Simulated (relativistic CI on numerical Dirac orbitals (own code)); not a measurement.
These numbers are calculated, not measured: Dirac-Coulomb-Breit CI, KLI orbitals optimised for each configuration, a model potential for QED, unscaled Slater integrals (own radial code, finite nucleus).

Configurations in the expansion (outside the closed core [Kr] 4d10): 4f¹⁴5s²5p⁴, 4f¹⁴5s5p⁵, 4f¹⁴5s²5p³5d, 4f¹⁴5p⁶, 4f¹⁴5s²5p³5f, 4f¹⁴5s5p⁴5d, 4f¹⁴5s²5p³5g, 4f¹⁴5s5p⁴5f, 4f¹⁴5s²5p²5d5f, 4f¹⁴5s5p⁴5g, 4f¹⁴5s²5p³6s, 4f¹³5s²5p⁵, 4f¹⁴5p⁵5d, 4f¹⁴5s5p³5d², 4f¹⁴5s²5p³6p, 4f¹⁴5p⁵5f, 4f¹⁴5s²5p²5f6s, 4f¹⁴5p⁵6s, 4f¹⁴5s5p³5d6s, 4f¹⁴5s²5p³6d, 4f¹⁴5s5p⁴6s, 4f¹³5s²5p⁴5d, 4f¹⁴5s²5p²5d², 4f¹⁴5s²5p5d³, 4f¹⁴5s²5p5d²5f, 4f¹⁴5s5p²5d³, 4f¹⁴5s²5p5d²5g, 4f¹⁴5s5p²5d²5f, 4f¹⁴5p⁴5d², 4f¹⁴5p³5d³, 4f¹⁴5p³5d²5f, 4f¹⁴5p³5d²5g, 4f¹⁴5s²5p²6s², 4f¹⁴5s²5p5d6s², 4f¹⁴5s²5p5f6s², 4f¹⁴5s5p²5d6s², 4f¹⁴5s²5p5g6s², 4f¹⁴5s5p²5f6s². Double excitations out of closed p, d and f shells are left out; levels of such configurations are missing from the list, as are those of other unlisted configurations, and high levels can miss mixing partners. These lack a partner that the ground configuration has and come out too high: 4f¹³5s²5p⁴5d, 4f¹⁴5s5p⁴5g, 4f¹⁴5s²5p³6s, 4f¹⁴5s²5p³6p, 4f¹⁴5s²5p³6d.

At this charge energies of transitions that change n are usually good to better than 1 %, and those within a shell (Δn = 0) to a few per cent.

Outline of the computed level scheme of Mt XLIV. Lowest level of each configuration: 4f¹⁴5s²5p⁴ ³P2 at 0.000 eV; 4f¹⁴5s²5p³5d ³D°2 at 157.286 eV; 4f¹⁴5s²5p²5d² ³F2 at 318.664 eV; 4f¹⁴5s5p⁵ ³P°2 at 326.258 eV; 4f¹⁴5s²5p³5f ³F3 at 396.700 eV.

Some strong electric-dipole decays among the lowest 45 levels: 4f¹⁴5s²5p³5d ³P°1 → 4f¹⁴5s²5p⁴ ³P2 (7.9e+12 s⁻¹); 4f¹⁴5s²5p³5d ³D°1 → 4f¹⁴5s²5p⁴ ¹S0 (7.0e+12 s⁻¹); 4f¹⁴5s²5p³5d ³P°2 → 4f¹⁴5s²5p⁴ ³P2 (6.9e+12 s⁻¹); 4f¹⁴5s²5p³5d ³D°3 → 4f¹⁴5s²5p⁴ ³P2 (6.4e+12 s⁻¹); 4f¹⁴5s5p⁵ ¹P°1 → 4f¹⁴5s²5p⁴ ³P2 (2.4e+12 s⁻¹); 4f¹⁴5s5p⁵ ³P°2 → 4f¹⁴5s²5p⁴ ³P2 (1.7e+12 s⁻¹); 4f¹⁴5s²5p³5f ³G4 → 4f¹⁴5s²5p³5d ³F°3 (1.6e+12 s⁻¹); 4f¹⁴5s²5p³5d ³D°3 → 4f¹⁴5s²5p⁴ ³P2 (1.4e+12 s⁻¹).

LS names give the leading component of a level, which can be under half, so a name can repeat, a term be missing and a line seem to break the LS rules.

The calculation behind this needed 12 s on one thread of Intel Xeon 6975P-C (Granite Rapids). The host was shared, so the time is rough.
